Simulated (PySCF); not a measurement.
Predicted microwave data (PBE0-D3(BJ)/def2-SVP geometry optimisation, gas phase (PySCF)) for one isomer of C3H8OSi:

* Rotational constants: A = 8659, B = 2422, C = 1960 MHz
* Dipole components: |μa| = 0.02 D, |μb| = 0.09 D, |μc| = 0.00 D
* Inertial defect: -9.16 u·Å²
* κ: -0.86

Task: Which structure is it? (One computed conformer of each.)
A. `[CH3:1]/[CH:2]=[CH:3]/[O:4][SiH3:5]` with C2–C3–O4–Si5 -2°
B. `[SiH3:1][O:2][CH:3]1[CH2:4][CH2:5]1` with Si1–O2–C3–C4 -151°
C. `[CH2:1]=[C:2]([CH3:3])[O:4][SiH3:5]` with C1–C2–O4–Si5 -2°

Result: C. It is C=C(C)O[SiH3], an asymmetric top, point group Cs. The candidates at the same level (rigid rotor, commonest isotopes):

```tsv
SMILES	A (MHz)	B (MHz)	C (MHz)	μa (D)	μb (D)	μc (D)	Δ (u·Å²)	point group	rotor
C=C(C)O[SiH3]	8659	2422	1960	0.02	0.09	0.00	-9.16	Cs	asymmetric top
[SiH3]OC1CC1	11989	2179	2023	0.39	0.75	0.54	-24.24	C1	near-prolate asymmetric top
C/C=C/O[SiH3]	12134	1816	1626	0.33	0.69	0.02	-9.14	–	near-prolate asymmetric top
```

`C/C=C/O[SiH3]` has A 40 % too high; `[SiH3]OC1CC1` has A 38 % too high. In the right answer the mirror of this Cs structure is the ab plane, so μc vanishes by symmetry (the 0.03 D computed is a residue). No structure here is proved a minimum.

Run times: 3 timed runs behind this (PBE0-D3(BJ)/def2-SVP geometry optimisation; inputs of 13 atoms) needed 34 to 44 s of wall time each, on one thread of Arm Neoverse V1 or Arm Neoverse V2. The hosts were shared with other jobs.
